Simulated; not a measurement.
H₂O + `[Cu][Br]` → `[OH2+][Cu-][Br]`  (adduct formation)

Program: an electronic-structure code. Geometries: PBE0-D4/def2-TZVP. ΔE: electronic, gas phase. CCSD(T)/CBS is the MP2 limit (def2-TZVPP, def2-QZVPP) plus CCSD(T) − MP2 in def2-TZVPP, frozen cores. This one scheme is used for every species. Functionals use def2-TZVPP. For Br outer-core shells are correlated without core-valence functions, which leaves a few kJ/mol of doubt a bond. Scalar relativity is left out up to krypton. Each species was taken in one conformer, which may not be the lowest.

Task: Is it downhill or uphill in electronic energy at CCSD(T)/CBS, and by how much? (Best estimate.)

Result: The calculation gave: Downhill: ΔE = -26.6 kcal/mol.

Task: What do these levels give: LDA (SPW92), BLYP-D4, r2SCAN-D4, ωB97X-V, B2PLYP, r2SCAN, r2SCANh, r2SCAN0, CAM-B3LYP, MP2/def2-TZVPP, SCS-MP2/def2-QZVPP, CCSD/CBS(def2)? (Estimate.)

Result: The calculation gave: LDA (SPW92) -37.9, BLYP-D4 -27.1, r2SCAN-D4 -31.1, ωB97X-V -27.6, B2PLYP -27.1, r2SCAN -30.9, r2SCANh -29.9, r2SCAN0 -28.4, CAM-B3LYP -28.3, MP2/def2-TZVPP -27.9, SCS-MP2/def2-QZVPP -25.8, CCSD/CBS(def2) -24.9 kcal/mol.

Largest T1 diagnostic among the species: 0.020, so the coupled-cluster value is less sure than usual.

From r2SCAN to r2SCAN0 (25 % exact exchange), in def2-TZVPP and without D4, ΔE moves by +2.5 kcal/mol. At CCSD(T), def2-SVP lies −3.7 kcal/mol from the extrapolated value and def2-TZVPP +0.8 kcal/mol.

Wall times of runs on species here (2 to 5 atoms): CCSD(T)/def2-SVP single point, 0.15 s; CCSD(T)/def2-QZVPP single point, 1.4 s; r2SCAN-D4/def2-TZVPP single point (3 runs), 0.45 to 4.1 s each; PBE0-D4/def2-TZVP vibrational analysis (3 runs), 0.8 to 66 s each. They ran on 2 threads of AMD EPYC 7R13 (where recorded). Some hosts were shared, so the times are rough. The program was a development build.
